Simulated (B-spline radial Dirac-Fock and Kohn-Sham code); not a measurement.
Model: relaxed Dirac-Fock hole states (ΔSCF) with Breit and QED corrections and a finite nucleus. Program: an atomic code on a B-spline grid. Free neutral atoms.

Task: Order these X-ray lines by photon energy, lowest first.
A. Np Lγ6
B. U Lγ3
C. Ru Kβ1
D. Cm Lγ1
E. Bk Lγ2
F. Cf Lβ6

Result: F (18084.7 eV), B (20712.8 eV), A (21487.8 eV), C (21653.4 eV), D (22727.7 eV), E (23698.2 eV).

Values without a named source are computed, but for edge energies of neutral atoms, which are taken from tables.
